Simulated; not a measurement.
`C/N=C/OC` + `O[SiH2][S][GeH3]` → `CO[SiH2][S][GeH3]` + `C/N=C/O`  (substitution at a C–O bond)

Calculated with an electronic-structure code (gas phase, PBE0-D4/def2-TZVP geometries, no zero-point term in ΔE). CCSD(T)/CBS adds triple-zeta CCSD(T) − MP2 to the extrapolated MP2 energy (def2 sets, frozen cores). Double bonds are as drawn, so ΔE can hold a change between cis and trans. DFT in def2-TZVPP. B3LYP here is the variant with VWN-RPA as its local correlation; programs differ in this. For Ge outer-core shells are correlated without core-valence functions, which leaves a few kJ/mol of doubt a bond. Scalar relativity is left out up to krypton. Each species was taken in one conformer, which may not be the lowest.

Question: Is it downhill or uphill in electronic energy at CCSD(T)/CBS, and by how much? (Estimate.)

Answer: The calculation gave: Uphill: ΔE = +12.6 kJ/mol.

Question: What do these levels give: PBE0-D4, B3LYP-D4, ωB97X-V, ωB97M-V, HF/def2-QZVPP, SCS-MP2/def2-QZVPP? (Estimate.)

Answer: the program gave: PBE0-D4 10.3, B3LYP-D4 9.5, ωB97X-V 10.4, ωB97M-V 10.5, HF/def2-QZVPP 9.5, SCS-MP2/def2-QZVPP 12.5 kJ/mol.

Largest T1 diagnostic among the species: 0.013.

Wall times of runs on species here: PBE0-D4/def2-TZVP vibrational analysis (3 runs), 50 s to 2.2 min each. They ran on 2 to 4 threads of various Arm Neoverse and Intel Xeon processors. Shared hosts; development build.
